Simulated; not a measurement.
Species: SnH$_{2}$ (charge +2, singlet). SMILES: [H][H+2].[Sn]
Coordinates optimised at B3LYP-D3(BJ)/def2-TZVP:
```
Sn
H 1 2.4750
H 2 0.7746 1 81.00
```
Charge +2, spin multiplicity 1.

Property: vertical electron affinity (to the doublet state of charge +1; a negative value means that the extra electron is unbound and the number depends on the basis; each state is the SCF solution reached for its spin), in eV. Correlated levels leave the core frozen unless marked. Open shells are spin-unrestricted. No spin-orbit coupling. Frozen are the shells of the preceding noble gas and the d and f shells that filled before the atom's block. In def2 rows, elements after Kr have scalar-relativistic effective core potentials. CBS marks a two-point X^-3 extrapolation of the correlation energy; Hartree-Fock from the larger set.

```json
[
 {"level": "PBE0/def2-TZVPD", "program": "unnamed code", "vertical electron affinity (eV)": "___"},
 {"level": "CCSD(T)/CBS(def2-TZVPPD,def2-QZVPPD)", "program": "unnamed code", "vertical electron affinity (eV)": "___"}
]
```

Q: Complete the blanks.

A: 
- PBE0/def2-TZVPD, vertical electron affinity (eV): 13.90
- CCSD(T)/CBS(def2-TZVPPD,def2-QZVPPD), vertical electron affinity (eV): 13.77
